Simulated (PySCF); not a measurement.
Precursor series Ti CH3-H. Isolated molecules, 0 K electronic values unless said otherwise.

Calculation: TPSSh-D3(BJ)/def2-TZVP // PBE-D3(BJ)/def2-SVP run with PySCF. 

| species | HOMO (eV) | LUMO (eV) |
|---|---|---|
| 0 of 4 CH3 replaced by H ([Ti(CH3)4]) | -6.78 | -1.99 |
| 1 of 4 CH3 replaced by H ([Ti(CH3)3(H)]) | ? | -2.21 |
| 3 of 4 CH3 replaced by H | -7.61 | -3.03 |
| 4 of 4 CH3 replaced by H | ? | -3.60 |

Task: Complete the blanks.

Result: 
- 1 of 4 CH3 replaced by H ([Ti(CH3)3(H)]), HOMO (eV): -6.98
- 4 of 4 CH3 replaced by H, HOMO (eV): -8.23
